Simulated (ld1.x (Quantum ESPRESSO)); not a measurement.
## Building the RRKJ potential for Lr (Z = 103) (PBE, fully relativistic).

ld1.x (Quantum ESPRESSO) 7.5 was run on this input:

```
&input
   title='Lr', zed=103., rel=2, dft='PBE', iswitch=3,
   config='[Rn] 5f13 6d1 7s2 7p1', rel_dist='average',
   nld=7, rlderiv=3.75, eminld=-8.0, emaxld=5.0, deld=0.04
 /
 &inputp
   pseudotype=2, tm=.false., rho0=0.01, lloc=-2, rcloc=1.50,
   nlcc=.false.,
   file_pseudopw='Lr.UPF', file_wfcaegen='ae.wfc', file_wfcncgen='nc.wfc', file_beta='beta', file_chi='chi'
 /
4
6S  1  0   2.00   0.00  2.05  2.05  0.0
6P  2  1   6.00   0.00  1.80  1.80  0.0
6D  3  2   1.00   0.00  3.45  3.45  0.0
5F  4  3  13.00   0.00  1.40  1.40  0.0
 &test
   configts(1)='5f13 6s2 6p6 6d1 7s2 7p1'
 /
```

Command:

```bash
ld1.x < Lr.in > Lr.out
```

Resulting log (shortened: banner, matrices, multipoles, cross overlaps and the repeated all-electron block are left out):

```
Program LD1 v.7.5
 classical turning point too close to mesh           7           1           1
 classical turning point too close to mesh           7           1          -2
     --------------------------- All-electron run ----------------------------

     Lr
     dirac relativistic calculation

     atomic number is103.00
     dft =PBE   lsd =0 sic =0 latt =0  beta=0.20 tr2=1.0E-14
     Exchange-correlation= PBE
                           (   1   4   3   4   0   0   0)
     mesh =1301 r(mesh) = 101.01520 a.u. xmin = -7.00 dx = 0.01250
     1 Ry =  13.60569312 eV, c = 137.03599908

     n l j   nl                  e(Ry)          e(Ha)          e(eV)
     Spin orbit split results
     1 0 0.5 1S 1( 2.00)    -11308.2377     -5654.1189   -153856.4120
     2 0 0.5 2S 1( 2.00)     -2209.4814     -1104.7407    -30061.5260
     2 1 0.5 2P 1( 2.00)     -2136.0189     -1068.0095    -29062.0178
     2 1 1.5 2P 1( 4.00)     -1632.8314      -816.4157    -22215.8032
     3 0 0.5 3S 1( 2.00)      -577.2995      -288.6497     -7854.5593
     3 1 0.5 3P 1( 2.00)      -544.3180      -272.1590     -7405.8231
     3 1 1.5 3P 1( 4.00)      -424.9628      -212.4814     -5781.9136
     4 0 0.5 4S 1( 2.00)      -156.7825       -78.3912     -2133.1345
     4 1 0.5 4P 1( 2.00)      -141.5270       -70.7635     -1925.5730
     4 1 1.5 4P 1( 4.00)      -108.6949       -54.3474     -1478.8692
     3 2 1.5 3D 1( 4.00)      -375.9805      -187.9903     -5115.4759
     3 2 2.5 3D 1( 6.00)      -353.6804      -176.8402     -4812.0676
     5 0 0.5 5S 1( 2.00)       -37.1663       -18.5832      -505.6735
     5 1 0.5 5P 1( 2.00)       -30.7910       -15.3955      -418.9329
     5 1 1.5 5P 1( 4.00)       -22.0614       -11.0307      -300.1608
     4 2 1.5 4D 1( 4.00)       -85.5062       -42.7531     -1163.3706
     4 2 2.5 4D 1( 6.00)       -79.8039       -39.9019     -1085.7874
     6 0 0.5 6S 1( 2.00)        -5.6886        -2.8443       -77.3967
     5 2 1.5 5D 1( 4.00)       -12.9507        -6.4754      -176.2034
     5 2 2.5 5D 1( 6.00)       -11.6730        -5.8365      -158.8192
     4 3 2.5 4F 1( 6.00)       -49.2536       -24.6268      -670.1296
     4 3 3.5 4F 1( 8.00)       -47.6419       -23.8209      -648.2005
     6 1 0.5 6P 1( 2.00)        -3.7224        -1.8612       -50.6454
     6 1 1.5 6P 1( 4.00)        -2.2944        -1.1472       -31.2173
     5 3 2.5 5F 1( 5.57)        -1.5182        -0.7591       -20.6557
     5 3 3.5 5F 1( 7.43)        -1.3148        -0.6574       -17.8887
     6 2 1.5 6D 1( 0.40)        -0.3473        -0.1736        -4.7251
     6 2 2.5 6D 1( 0.60)        -0.2730        -0.1365        -3.7146
     7 0 0.5 7S 1( 2.00)        -0.5280        -0.2640        -7.1843
     7 1 0.5 7P 1( 0.33)        -0.2210        -0.1105        -3.0075
     7 1 1.5 7P 1( 0.67)        -0.1289        -0.0645        -1.7542
     Averaged results
     1 0     1S 1( 2.00)    -11308.2377     -5654.1189   -153856.4120
     2 0     2S 1( 2.00)     -2209.4814     -1104.7407    -30061.5260
     2 1     2P 1( 6.00)     -1800.5606      -900.2803    -24497.8747
     3 0     3S 1( 2.00)      -577.2995      -288.6497     -7854.5593
     3 1     3P 1( 6.00)      -464.7479      -232.3739     -6323.2168
     4 0     4S 1( 2.00)      -156.7825       -78.3912     -2133.1345
     4 1     4P 1( 6.00)      -119.6389       -59.8195     -1627.7705
     3 2     3D 1(10.00)      -362.6005      -181.3002     -4933.4309
     5 0     5S 1( 2.00)       -37.1663       -18.5832      -505.6735
     5 1     5P 1( 6.00)       -24.9713       -12.4856      -339.7515
     4 2     4D 1(10.00)       -82.0848       -41.0424     -1116.8207
     6 0     6S 1( 2.00)        -5.6886        -2.8443       -77.3967
     5 2     5D 1(10.00)       -12.1841        -6.0920      -165.7729
     4 3     4F 1(14.00)       -48.3326       -24.1663      -657.5987
     6 1     6P 1( 6.00)        -2.7704        -1.3852       -37.6934
     5 3     5F 1(13.00)        -1.4020        -0.7010       -19.0746
     6 2     6D 1( 1.00)        -0.3027        -0.1514        -4.1188
     7 0     7S 1( 2.00)        -0.5280        -0.2640        -7.1843
     7 1     7P 1( 1.00)        -0.1596        -0.0798        -2.1719

     final scf error:  4.5E-15 reached in  50 iterations

     Etot =  -75570.032223 Ry,  -37785.016112 Ha,-1028182.667727 eV

     Ekin =  100510.251086 Ry,   50255.125543 Ha, 1367511.631995 eV
     Encl = -202497.307357 Ry, -101248.653679 Ha,-2755116.222134 eV
     Eh   =   27606.954617 Ry,   13803.477309 Ha,  375611.752582 eV
     Exc  =   -1189.930570 Ry,    -594.965285 Ha,  -16189.830170 eV

     normalization and overlap integrals

     s(1S/1S) =  1.000000  <r> =   0.0114  <r2> =    0.0002  r(max) =   0.0064
     s(2S/2S) =  1.000000  <r> =   0.0469  <r2> =    0.0027  r(max) =   0.0399
     s(2P/2P) =  1.000000  <r> =   0.0373  <r2> =    0.0018  r(max) =   0.0284
     s(2P/2P) =  1.000000  <r> =   0.0492  <r2> =    0.0030  r(max) =   0.0384
     s(3S/3S) =  1.000000  <r> =   0.1231  <r2> =    0.0175  r(max) =   0.1154
     s(3P/3P) =  1.000000  <r> =   0.1149  <r2> =    0.0156  r(max) =   0.1057
     s(3P/3P) =  1.000000  <r> =   0.1361  <r2> =    0.0216  r(max) =   0.1259
     s(4S/4S) =  1.000000  <r> =   0.2651  <r2> =    0.0795  r(max) =   0.2535
     s(4P/4P) =  1.000000  <r> =   0.2619  <r2> =    0.0783  r(max) =   0.2504
     s(4P/4P) =  1.000000  <r> =   0.3018  <r2> =    0.1035  r(max) =   0.2873
     s(3D/3D) =  1.000000  <r> =   0.1165  <r2> =    0.0159  r(max) =   0.0968
     s(3D/3D) =  1.000000  <r> =   0.1225  <r2> =    0.0175  r(max) =   0.1018
     s(5S/5S) =  1.000000  <r> =   0.5349  <r2> =    0.3202  r(max) =   0.5170
     s(5P/5P) =  1.000000  <r> =   0.5496  <r2> =    0.3396  r(max) =   0.5235
     s(5P/5P) =  1.000000  <r> =   0.6324  <r2> =    0.4491  r(max) =   0.6007
     s(4D/4D) =  1.000000  <r> =   0.2947  <r2> =    0.1000  r(max) =   0.2733
     s(4D/4D) =  1.000000  <r> =   0.3059  <r2> =    0.1075  r(max) =   0.2837
     s(6S/6S) =  1.000000  <r> =   1.1621  <r2> =    1.5089  r(max) =   1.0674
     s(5D/5D) =  1.000000  <r> =   0.6854  <r2> =    0.5335  r(max) =   0.6315
     s(5D/5D) =  1.000000  <r> =   0.7129  <r2> =    0.5772  r(max) =   0.6556
     s(4F/4F) =  1.000000  <r> =   0.2873  <r2> =    0.0957  r(max) =   0.2382
     s(4F/4F) =  1.000000  <r> =   0.2926  <r2> =    0.0991  r(max) =   0.2412
     s(6P/6P) =  1.000000  <r> =   1.2821  <r2> =    1.8485  r(max) =   1.1506
     s(6P/6P) =  1.000000  <r> =   1.5504  <r2> =    2.7110  r(max) =   1.3536
     s(5F/5F) =  1.000000  <r> =   0.9503  <r2> =    1.0864  r(max) =   0.7522
     s(5F/5F) =  1.000000  <r> =   0.9800  <r2> =    1.1605  r(max) =   0.7713
     s(6D/6D) =  1.000000  <r> =   2.4657  <r2> =    7.2739  r(max) =   1.8502
     s(6D/6D) =  1.000000  <r> =   2.6907  <r2> =    8.7210  r(max) =   1.9695
     s(7S/7S) =  1.000000  <r> =   3.1943  <r2> =   11.5362  r(max) =   2.7258
     s(7P/7P) =  1.000000  <r> =   4.1752  <r2> =   20.0527  r(max) =   3.4136
     s(7P/7P) =  1.000000  <r> =   5.2834  <r2> =   32.2565  r(max) =   4.2749

     ------------------------ End of All-electron run ------------------------

     --------------------- Generating NC pseudopotential ---------------------

      Generating local potential from pseudized AE potential:
      Matching radius rcloc =   1.5000
      Enforcing V''(0)=0 (lloc=-2)

      Local pseudo, rcloc= 1.515 Estimated cut-off energy=    13.99 Ry

     Fully relativistic calculation: |psi|^2

     Wfc 6S LC norm =  0.99952289 SC norm =  0.00047711 missing  0.00000000

     Wfc 6P LC norm =  0.99961131 SC norm =  0.00038869 missing  0.00000000

     Wfc 6P LC norm =  0.99973647 SC norm =  0.00026351 missing  0.00000002

     Wfc 6D LC norm =  0.99989813 SC norm =  0.00010184 missing  0.00000002

     Wfc 6D LC norm =  0.99991501 SC norm =  0.00008355 missing  0.00000143

     Wfc 5F LC norm =  0.99934007 SC norm =  0.00065993 missing  0.00000000

     Wfc 5F LC norm =  0.99937296 SC norm =  0.00062703 missing  0.00000000

      Wfc   6S  rcut= 2.045  Estimated cut-off energy=       13.71 Ry
      Using 4 Bessel functions for this wfc, rho(0) = 0.010
      This function has    0 nodes for 0 < r <    2.045

      Wfc   6P  rcut= 1.804  Estimated cut-off energy=       56.32 Ry
      This function has    0 nodes for 0 < r <    1.804

      Wfc   6P  rcut= 1.804  Estimated cut-off energy=       55.15 Ry
      This function has    0 nodes for 0 < r <    1.804

      Wfc   6D  rcut= 3.457  Estimated cut-off energy=       19.78 Ry
      This function has    0 nodes for 0 < r <    3.457

      Wfc   6D  rcut= 3.457  Estimated cut-off energy=       19.69 Ry
      This function has    0 nodes for 0 < r <    3.457

      Wfc   5F  rcut= 1.405  Estimated cut-off energy=      151.49 Ry
      This function has    0 nodes for 0 < r <    1.405

      Wfc   5F  rcut= 1.405  Estimated cut-off energy=      151.26 Ry
      This function has    0 nodes for 0 < r <    1.405

     ------------------- End of pseudopotential generation -------------------

 classical turning point too close to mesh           7           1           1
 classical turning point too close to mesh           7           1          -2
     Computing logarithmic derivative in   3.74919
     Computing logarithmic derivative in   3.74919
     Computing the partial wave expansion
     R is outside the sphere for l=    0 j= 0.50
     R is outside the sphere for l=    1 j= 0.50
     R is outside the sphere for l=    1 j= 1.50
     R is outside the sphere for l=    2 j= 1.50
     R is outside the sphere for l=    2 j= 2.50
     R is outside the sphere for l=    3 j= 2.50
     R is outside the sphere for l=    3 j= 3.50

     ---------------------- Testing the pseudopotential ----------------------

     Lr
     dirac relativistic calculation

     atomic number is103.00   valence charge is 25.00
     dft =PBE   lsd =0 sic =0 latt =0  beta=0.20 tr2=1.0E-14
     mesh =1301 r(mesh) = 101.01520 xmin = -7.00 dx = 0.01250

     n l  j  nl             e AE (Ry)       e PS (Ry)    De AE-PS (Ry)
     4 3 2.5 5F   1( 5.57)       -1.51817       -1.51816       -0.00000
     4 3 3.5 5F   1( 7.43)       -1.31480       -1.31481        0.00001
     1 0 0.5 6S   1( 2.00)       -5.68855       -5.68855       -0.00000
     2 1 0.5 6P   1( 2.00)       -3.72237       -3.72237       -0.00000
     2 1 1.5 6P   1( 4.00)       -2.29443       -2.29444        0.00001
     3 2 1.5 6D   1( 0.40)       -0.34729       -0.34729       -0.00000
     3 2 2.5 6D   1( 0.60)       -0.27302       -0.27302        0.00000
     2 0 0.5 7S   1( 2.00)       -0.52804       -0.51820       -0.00984  !
     3 1 0.5 7P   1( 0.33)       -0.22105       -0.22208        0.00103
     3 1 1.5 7P   1( 0.67)       -0.12893       -0.12990        0.00097

     eps = 7.0E-15  iter = 27

     Etot =  -75570.032223 Ry,  -37785.016112 Ha,-1028182.667727 eV
     Etotps =  -444.376774 Ry,    -222.188387 Ha,   -6046.054014 eV

     Ekin =     289.472906 Ry,     144.736453 Ha,    3938.479524 eV
     Encl =    -962.453692 Ry,    -481.226846 Ha,  -13094.849579 eV
     Ehrt =     408.065081 Ry,     204.032540 Ha,    5552.008263 eV
     Ecxc =     -37.629123 Ry,     -18.814562 Ha,    -511.970307 eV
     Epseu=    -141.831945 Ry,     -70.915972 Ha,   -1929.721916 eV

     ---------------------- End of pseudopotential test ----------------------
```

Generation and configuration tests took about 3.7 s on one core of a shared server CPU.

Transferability test of the new file with ld1.x, input:

```
&input
   title='Lr', zed=103., rel=2, dft='PBE', iswitch=2,
   config='[Rn] 5f13 6d1 7s2 7p1', rel_dist='average'
 /
 &test
   file_pseudo='Lr.UPF', nconf=8,
   configts(1)='5f13 6s2 6p6 6d1 7s2 7p1',
   configts(2)='5f14 6s2 6p6 6d0 7s2 7p1',
   configts(3)='5f14 6s2 6p6 6d0 7s2 7p0',
   configts(4)='5f14 6s2 6p6 6d0 7s1 7p0',
   configts(5)='5f13 6s2 6p6 6d0 7s0 7p0',
   configts(6)='5f14 6s2 6p6 6d0.5 7s1.5 7p1',
   configts(7)='5f14 6s2 6p6 6d1 7s1 7p1',
   configts(8)='5f14 6s2 6p6 6d0 7s0 7p0'
 /
```

```bash
ld1.x < Lr.test.in > Lr.test.out
```

Pseudopotential blocks of its output, shortened (energy terms left out; the distinct warnings before each block abridged to one line each):

```
     Warning: n=1, l=0 expected 0 nodes, found 1
     ---------------------- Testing the pseudopotential ----------------------

     n l  j  nl             e AE (Ry)       e PS (Ry)    De AE-PS (Ry)
     4 3 2.5 5F   1( 5.57)       -1.51817       -1.51816       -0.00000
     4 3 3.5 5F   1( 7.43)       -1.31480       -1.31481        0.00001
     1 0 0.5 6S   1( 2.00)       -5.68855       -5.68855       -0.00000
     2 1 0.5 6P   1( 2.00)       -3.72237       -3.72237       -0.00000
     2 1 1.5 6P   1( 4.00)       -2.29443       -2.29444        0.00001
     3 2 1.5 6D   1( 0.40)       -0.34729       -0.34729       -0.00000
     3 2 2.5 6D   1( 0.60)       -0.27302       -0.27302        0.00000
     2 0 0.5 7S   1( 2.00)       -0.52804       -0.51820       -0.00984  !
     3 1 0.5 7P   1( 0.33)       -0.22105       -0.22208        0.00103
     3 1 1.5 7P   1( 0.67)       -0.12893       -0.12990        0.00097

     eps = 4.2E-15  iter = 34

     Etot =  -75570.032224 Ry,  -37785.016112 Ha,-1028182.667729 eV
     Etotps =  -444.376774 Ry,    -222.188387 Ha,   -6046.054016 eV

     ---------------------- End of pseudopotential test ----------------------

          ---------------------- Testing the pseudopotential ----------------------

     n l  j  nl             e AE (Ry)       e PS (Ry)    De AE-PS (Ry)
     4 3 2.5 5F   1( 6.00)       -1.13164       -1.11811       -0.01353  !
     4 3 3.5 5F   1( 8.00)       -0.93679       -0.92336       -0.01343  !
     1 0 0.5 6S   1( 2.00)       -5.36770       -5.35024       -0.01745  !
     2 1 0.5 6P   1( 2.00)       -3.43617       -3.42079       -0.01538  !
     2 1 1.5 6P   1( 4.00)       -2.07573       -2.07230       -0.00343
     3 2 1.5 6D   1( 0.00)       -0.24925       -0.25611        0.00687  !
     3 2 2.5 6D   1( 0.00)       -0.19180       -0.19652        0.00472
     2 0 0.5 7S   1( 2.00)       -0.47951       -0.47069       -0.00882  !
     3 1 0.5 7P   1( 0.33)       -0.19993       -0.20040        0.00046
     3 1 1.5 7P   1( 0.67)       -0.12105       -0.12211        0.00107

     eps = 5.2E-15  iter = 23

     Etot =  -75570.984726 Ry,  -37785.492363 Ha,-1028195.627186 eV
     Etotps =  -445.318860 Ry,    -222.659430 Ha,   -6058.871746 eV
     dEtot_ae =      -0.952503 Ry
     dEtot_ps =      -0.942086 Ry,   Delta E=      -0.010417 Ry

     ---------------------- End of pseudopotential test ----------------------

          ---------------------- Testing the pseudopotential ----------------------

     n l  j  nl             e AE (Ry)       e PS (Ry)    De AE-PS (Ry)
     4 3 2.5 5F   1( 6.00)       -1.53459       -1.52148       -0.01311  !
     4 3 3.5 5F   1( 8.00)       -1.33967       -1.32666       -0.01301  !
     1 0 0.5 6S   1( 2.00)       -5.77050       -5.75339       -0.01712  !
     2 1 0.5 6P   1( 2.00)       -3.83883       -3.82376       -0.01507  !
     2 1 1.5 6P   1( 4.00)       -2.47783       -2.47466       -0.00317
     3 2 1.5 6D   1( 0.00)       -0.63066       -0.63851        0.00785  !
     3 2 2.5 6D   1( 0.00)       -0.56585       -0.57153        0.00569  !
     2 0 0.5 7S   1( 2.00)       -0.84320       -0.83341       -0.00979  !
     3 1 0.5 7P   1( 0.00)       -0.52648       -0.52736        0.00088
     3 1 1.5 7P   1( 0.00)       -0.41259       -0.41463        0.00204

     eps = 9.0E-15  iter = 22

     Etot =  -75570.690194 Ry,  -37785.345097 Ha,-1028191.619875 eV
     Etotps =  -445.023107 Ry,    -222.511553 Ha,   -6054.847821 eV
     dEtot_ae =      -0.657971 Ry
     dEtot_ps =      -0.646333 Ry,   Delta E=      -0.011638 Ry

     ---------------------- End of pseudopotential test ----------------------

          ---------------------- Testing the pseudopotential ----------------------

     n l  j  nl             e AE (Ry)       e PS (Ry)    De AE-PS (Ry)
     4 3 2.5 5F   1( 6.00)       -2.15755       -2.13874       -0.01881  !
     4 3 3.5 5F   1( 8.00)       -1.96220       -1.94346       -0.01874  !
     1 0 0.5 6S   1( 2.00)       -6.39514       -6.37192       -0.02322  !
     2 1 0.5 6P   1( 2.00)       -4.46181       -4.44067       -0.02115  !
     2 1 1.5 6P   1( 4.00)       -3.09305       -3.08420       -0.00885  !
     3 2 1.5 6D   1( 0.00)       -1.18577       -1.18900        0.00323
     3 2 2.5 6D   1( 0.00)       -1.10786       -1.10932        0.00147
     2 0 0.5 7S   1( 1.00)       -1.34204       -1.32667       -0.01537  !
     3 1 0.5 7P   1( 0.00)       -0.97404       -0.97247       -0.00157
     3 1 1.5 7P   1( 0.00)       -0.81560       -0.81630        0.00070

     eps = 4.5E-15  iter = 23

     Etot =  -75569.601039 Ry,  -37784.800520 Ha,-1028176.801164 eV
     Etotps =  -443.946429 Ry,    -221.973214 Ha,   -6040.198870 eV
     dEtot_ae =       0.431185 Ry
     dEtot_ps =       0.430345 Ry,   Delta E=       0.000839 Ry

     ---------------------- End of pseudopotential test ----------------------

          ---------------------- Testing the pseudopotential ----------------------

     n l  j  nl             e AE (Ry)       e PS (Ry)    De AE-PS (Ry)
     4 3 2.5 5F   1( 5.57)       -4.12966       -4.10531       -0.02435  !
     4 3 3.5 5F   1( 7.43)       -3.92422       -3.90007       -0.02415  !
     1 0 0.5 6S   1( 2.00)       -8.29994       -8.27630       -0.02364  !
     2 1 0.5 6P   1( 2.00)       -6.31984       -6.29753       -0.02231  !
     2 1 1.5 6P   1( 4.00)       -4.84665       -4.82773       -0.01892  !
     3 2 1.5 6D   1( 0.00)       -2.69827       -2.66917       -0.02910  !
     3 2 2.5 6D   1( 0.00)       -2.57936       -2.55432       -0.02504  !
     2 0 0.5 7S   1( 0.00)       -2.61683       -2.58757       -0.02925  !
     3 1 0.5 7P   1( 0.00)       -2.11743       -2.11478       -0.00266
     3 1 1.5 7P   1( 0.00)       -1.83475       -1.83670        0.00194

     eps = 6.7E-15  iter = 34

     Etot =  -75564.630764 Ry,  -37782.315382 Ha,-1028109.177121 eV
     Etotps =  -439.019428 Ry,    -219.509714 Ha,   -5973.163609 eV
     dEtot_ae =       5.401460 Ry
     dEtot_ps =       5.357346 Ry,   Delta E=       0.044114 Ry

     ---------------------- End of pseudopotential test ----------------------

          ---------------------- Testing the pseudopotential ----------------------

     n l  j  nl             e AE (Ry)       e PS (Ry)    De AE-PS (Ry)
     4 3 2.5 5F   1( 6.00)       -1.10015       -1.08714       -0.01301  !
     4 3 3.5 5F   1( 8.00)       -0.90540       -0.89240       -0.01300  !
     1 0 0.5 6S   1( 2.00)       -5.33466       -5.31713       -0.01754  !
     2 1 0.5 6P   1( 2.00)       -3.40433       -3.38844       -0.01589  !
     2 1 1.5 6P   1( 4.00)       -2.04754       -2.04263       -0.00491
     3 2 1.5 6D   1( 0.20)       -0.23361       -0.23945        0.00584  !
     3 2 2.5 6D   1( 0.30)       -0.17846       -0.18203        0.00357
     2 0 0.5 7S   1( 1.50)       -0.46952       -0.45983       -0.00969  !
     3 1 0.5 7P   1( 0.33)       -0.19545       -0.19500       -0.00044
     3 1 1.5 7P   1( 0.67)       -0.11999       -0.12038        0.00039

     eps = 6.6E-15  iter = 23

     Etot =  -75570.851256 Ry,  -37785.425628 Ha,-1028193.811231 eV
     Etotps =  -445.192532 Ry,    -222.596266 Ha,   -6057.152971 eV
     dEtot_ae =      -0.819032 Ry
     dEtot_ps =      -0.815758 Ry,   Delta E=      -0.003274 Ry

     ---------------------- End of pseudopotential test ----------------------

          ---------------------- Testing the pseudopotential ----------------------

     n l  j  nl             e AE (Ry)       e PS (Ry)    De AE-PS (Ry)
     4 3 2.5 5F   1( 6.00)       -1.07299       -1.06011       -0.01288  !
     4 3 3.5 5F   1( 8.00)       -0.87832       -0.86535       -0.01297  !
     1 0 0.5 6S   1( 2.00)       -5.30603       -5.28805       -0.01797  !
     2 1 0.5 6P   1( 2.00)       -3.37675       -3.36004       -0.01671  !
     2 1 1.5 6P   1( 4.00)       -2.02326       -2.01663       -0.00662  !
     3 2 1.5 6D   1( 0.40)       -0.22069       -0.22532        0.00463
     3 2 2.5 6D   1( 0.60)       -0.16763       -0.16994        0.00231
     2 0 0.5 7S   1( 1.00)       -0.46132       -0.45066       -0.01067  !
     3 1 0.5 7P   1( 0.33)       -0.19225       -0.19089       -0.00136
     3 1 1.5 7P   1( 0.67)       -0.11985       -0.11958       -0.00028

     eps = 1.4E-15  iter = 24

     Etot =  -75570.715863 Ry,  -37785.357931 Ha,-1028191.969116 eV
     Etotps =  -445.064155 Ry,    -222.532077 Ha,   -6055.406308 eV
     dEtot_ae =      -0.683639 Ry
     dEtot_ps =      -0.687381 Ry,   Delta E=       0.003741 Ry

     ---------------------- End of pseudopotential test ----------------------

          ---------------------- Testing the pseudopotential ----------------------

     n l  j  nl             e AE (Ry)       e PS (Ry)    De AE-PS (Ry)
     4 3 2.5 5F   1( 6.00)       -2.84046       -2.81522       -0.02524  !
     4 3 3.5 5F   1( 8.00)       -2.64447       -2.61926       -0.02521  !
     1 0 0.5 6S   1( 2.00)       -7.07980       -7.04961       -0.03018  !
     2 1 0.5 6P   1( 2.00)       -5.14334       -5.11526       -0.02808  !
     2 1 1.5 6P   1( 4.00)       -3.76261       -3.74730       -0.01531  !
     3 2 1.5 6D   1( 0.00)       -1.79203       -1.78782       -0.00421
     3 2 2.5 6D   1( 0.00)       -1.70122       -1.69599       -0.00523  !
     2 0 0.5 7S   1( 0.00)       -1.87638       -1.85427       -0.02211  !
     3 1 0.5 7P   1( 0.00)       -1.45198       -1.44746       -0.00452
     3 1 1.5 7P   1( 0.00)       -1.23821       -1.23737       -0.00084

     eps = 4.0E-15  iter = 23

     Etot =  -75567.992513 Ry,  -37783.996257 Ha,-1028154.916057 eV
     Etotps =  -442.356470 Ry,    -221.178235 Ha,   -6018.566388 eV
     dEtot_ae =       2.039710 Ry
     dEtot_ps =       2.020303 Ry,   Delta E=       0.019407 Ry

     ---------------------- End of pseudopotential test ----------------------
```
